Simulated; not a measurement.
Values are calculated unless marked as measured or tabulated.
All-electron atom: Lr I in [Rn] 5f14 7s2 7p1 (the NIST ground configuration). Level of theory: Dirac Kohn-Sham, PBEsol, spin-unpolarised, spherical densities, finite nucleus; open shells are shared between the two j in proportion to 2j + 1; Fermi nuclear charge, rms radius 5.95 fm (estimated from 0.836 A^(1/3) + 0.57 fm) (a radial shooting solver on a logarithmic mesh with Libxc functionals).

Normalised radial functions P(r) = r R(r) (large component), r in bohr:

```
   r/bohr * 7p3/2 (the largest magnitude, 0.429, reaches the edge; | marks zero)
 0.003076                             *
 0.005051                             *
 0.008361                             |*
  0.01384                             | *
  0.02273                             |  *
  0.03762                             | *
  0.06227                            *|
   0.1023                         *   |
   0.1693                             | *
   0.2802                             |   *
   0.4601                      *      |
   0.7617                             |*
    1.261                             |           *
     2.07                          *  |
    3.427   *                         |
    5.673  *                          |
    9.316                  *          |
    15.42                           * |
```

7p3/2: eigenvalue -1.648 eV, 5 radial nodes at r = 0.0541, 0.151, 0.338, 0.737, 1.94 bohr, <r> = 5.47 bohr, 90 % of the charge inside 8.25 bohr.

Timing: the calculation behind this needed 0.29 s (wall time) on one thread (processor not recorded).
